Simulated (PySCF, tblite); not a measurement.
Isomers of [C8H14P]+ (charge +1). Method: GFN2-xTB as coded in tblite; computed harmonic values from a numerical Hessian at the method's own geometry, unscaled. Errors from tens to a few hundred cm⁻¹ against measured bands are possible. Modes of hydrogen on phosphorus can be 10 to 20 % off. One conformer each.

Electronic energies: PBE0/pcSseg-1 single points on the GFN2-xTB geometries (PySCF, gas phase).

```json
{"SMILES": "C=CC1=C(C)C[P@@H+](C)C1", "electronic energy, lowest = 0 (kJ/mol)": "56.9"}
{"SMILES": "C=CC1=C(C)[P@@H+]1C(C)C", "electronic energy, lowest = 0 (kJ/mol)": "217.5"}
{"SMILES": "CC1=C[P+](C)(C)C(C)=C1", "electronic energy, lowest = 0 (kJ/mol)": "0.0"}
{"SMILES": "C=C[P@H+]1CC=C(CC)C1", "electronic energy, lowest = 0 (kJ/mol)": "97.9"}
{"SMILES": "CC[C@H]1C=C[P@@H+](C)C=C1", "electronic energy, lowest = 0 (kJ/mol)": "68.6"}
{"SMILES": "C=CC[P@H+](C=C)/C=C/C", "electronic energy, lowest = 0 (kJ/mol)": "188.8"}
```

**Question.** How do GFN2-xTB zero-point energies change the relative energies?

**Answer.** 
| SMILES | ZPE (kJ/mol) | of it from modes above 1550 cm⁻¹ | electronic (kJ/mol) | with ZPE, lowest = 0 (kJ/mol) | lowest mode (cm⁻¹) | rings |
| --- | --- | --- | --- | --- | --- | --- |
| CC1=C[P+](C)(C)C(C)=C1 | 504.0 | 272.7 | 0.0 | 0.0 | 75 | 1 |
| C=CC1=C(C)C[P@@H+](C)C1 | 502.1 | 268.8 | 56.9 | 54.9 | 42 | 1 |
| CC[C@H]1C=C[P@@H+](C)C=C1 | 508.9 | 268.4 | 68.6 | 73.4 | 37 | 1 |
| C=C[P@H+]1CC=C(CC)C1 | 505.6 | 268.9 | 97.9 | 99.5 | 34 | 1 |
| C=CC[P@H+](C=C)/C=C/C | 495.1 | 280.8 | 188.8 | 179.9 | 30 | 0 |
| C=CC1=C(C)[P@@H+]1C(C)C | 498.6 | 269.9 | 217.5 | 212.0 | 32 | 1 |

The zero-point energies span 13.8 kJ/mol, from `C=CC[P@H+](C=C)/C=C/C` to `CC[C@H]1C=C[P@@H+](C)C=C1`. The order is unchanged.

**Question.** And how do the electronic energies of GFN2-xTB itself compare?

**Answer.** `CC1=C[P+](C)(C)C(C)=C1` 0.0; `C=CC1=C(C)C[P@@H+](C)C1` 47.7; `CC[C@H]1C=C[P@@H+](C)C=C1` 54.0; `C=C[P@H+]1CC=C(CC)C1` 88.4; `C=CC[P@H+](C=C)/C=C/C` 203.7; `C=CC1=C(C)[P@@H+]1C(C)C` 242.1 kJ/mol, lowest = 0. Against the energies above, taken from the same isomer `CC1=C[P+](C)(C)C(C)=C1`, the largest difference is 24.6 kJ/mol.

**Question.** What do entropy and thermal enthalpy add at 298.15 K and 1 bar (rigid rotor, harmonic oscillator, one conformer each)?

**Answer.** 
```json
{"SMILES": "CC1=C[P+](C)(C)C(C)=C1", "point group": "Cs", "symmetry number": "1", "S (J/(mol K))": "443.4", "H − H(0) (kJ/mol)": "34.28", "ZPE + H − H(0) − TS (kJ/mol)": "406.1"}
{"SMILES": "C=CC1=C(C)C[P@@H+](C)C1", "point group": "C1", "symmetry number": "1", "S (J/(mol K))": "438.4", "H − H(0) (kJ/mol)": "32.34", "ZPE + H − H(0) − TS (kJ/mol)": "403.7"}
{"SMILES": "CC[C@H]1C=C[P@@H+](C)C=C1", "point group": "Cs", "symmetry number": "1", "S (J/(mol K))": "421.4", "H − H(0) (kJ/mol)": "30.55", "ZPE + H − H(0) − TS (kJ/mol)": "413.8"}
{"SMILES": "C=C[P@H+]1CC=C(CC)C1", "point group": "C1", "symmetry number": "1", "S (J/(mol K))": "433.2", "H − H(0) (kJ/mol)": "31.33", "ZPE + H − H(0) − TS (kJ/mol)": "407.8"}
{"SMILES": "C=CC[P@H+](C=C)/C=C/C", "point group": "C1", "symmetry number": "1", "S (J/(mol K))": "481.4", "H − H(0) (kJ/mol)": "36.12", "ZPE + H − H(0) − TS (kJ/mol)": "387.7"}
{"SMILES": "C=CC1=C(C)[P@@H+]1C(C)C", "point group": "C1", "symmetry number": "1", "S (J/(mol K))": "473.3", "H − H(0) (kJ/mol)": "36.25", "ZPE + H − H(0) − TS (kJ/mol)": "393.7"}
```

Wall times with 23 atoms in the input, where recorded: PBE0/pcSseg-1 NMR shielding in PySCF (6 runs), 25 s to 2.6 min each. They ran on one thread of AMD EPYC 9R45 or Intel Xeon Platinum 8488C (where recorded). Some hosts were shared, so the times are rough.
